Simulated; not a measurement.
A geometry optimisation was started from the structure below. PH4, start shape: trigonal monopyramidal.

```xyz
5

P      0.0000     0.0000    -0.2690
H      0.0000     0.0000     1.0759
H      1.3449     0.0000    -0.2690
H     -0.6725     1.1647    -0.2690
H     -0.6725    -1.1647    -0.2690
```
Charge 0, spin multiplicity 2.

Question: Does this structure survive relaxation with frozen-core CCSD(T)/def2-TZVP, unrestricted as run, and what comes out?

Answer: After 6 energy evaluations the energy has fallen by 55.9 kJ/mol and the intended bonds are there, in a shape that is trigonal monopyramidal. The end point (C3v): saddle of order 2, 848i, 846i cm⁻¹. The lowest imaginary mode moves mainly H3, H4, H5. The symmetry of the start probably held the run here.
Followed downhill from there, the structure relaxes by a further 61.8 kJ/mol and now the bonds are those of the previous point, in a shape that is four-coordinate with largest angles of 171° and 100° (now against before: H–P 1.41/1.52 against 1.42/1.48 Å; sorted bond angles differing by up to 51°). The end point (C2v): minimum.

Final geometry:
Bond lengths (Å): P1–H2 1.407, P1–H3 1.518, P1–H4 1.407, P1–H5 1.518; angles (°): H2–P1–H3 92.9, H2–P1–H4 100.0, H2–P1–H5 92.9, H3–P1–H4 92.9, H3–P1–H5 171.0, H4–P1–H5 92.9.

At the end point <S²> of the reference = 0.78. Bonds are judged by distance (1.2 times the sum of covalent radii, 1.32 for bridging hydrogen, 1.5 where pieces are held stiffly; atoms across a flat four-ring of two O, N, S or halogen bridges, and doubly bridged s-block atoms, are not joined).
